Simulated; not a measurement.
**Relaxing a trial structure of C2H4SnZn**

The starting geometry of this gas-phase triplet was optimised with GFN2-xTB.

```xyz
8

C    -0.2905    1.4339   -0.6345
C    -1.3853    1.4458    0.3683
Sn   -1.3313    0.5646    2.3418
Zn   -0.6189    2.8403    3.1016
H     0.6623    1.1348   -0.2025
H    -0.5285    0.7472   -1.4533
H    -0.1730    2.4237   -1.0862
H    -2.3233    1.7573   -0.0859
```

Where would you expect an optimisation with PBE0-D3(BJ)/def2-SVP to take it?

A new bond forms, giving a structure given below by its coordinates. Distances that change by over a tenth: Sn3–Zn4 (2.50 → 3.20 Å). Contacts that close: C2–Zn4 (3.16 → 2.11 Å).

The energy falls by 0.23 eV over 18 steps:

| step | E − E(last) (eV) |
| --- | --- |
| 1 | 0.228 |
| 3 | 0.108 |
| 5 | 0.098 |
| 7 | 0.090 |
| 9 | 0.082 |
| 10 | 0.081 |
| 12 | 0.038 |
| 14 | 0.005 |
| 16 | 0.000 |
| 18 | 0.000 |

Final geometry (Å):

```xyz
8

C    -0.2624    1.4843   -0.4762
C    -1.2518    1.4999    0.6713
Sn   -1.4345   -0.0656    2.1398
Zn   -0.8135    3.0701    2.0110
H     0.7064    1.0518   -0.1808
H    -0.6456    0.8682   -1.3095
H    -0.0619    2.4841   -0.9022
H    -2.2251    1.9547    0.3957
```

No frequencies were run, so the end isn't proven a minimum. Open shells are spin-unrestricted. The triplet needn't be the ground state. Atoms past krypton carry core potentials, without spin–orbit terms. Run with an electronic-structure code, 2.4 min on 2 threads of Arm Neoverse V1, with other jobs on the host.
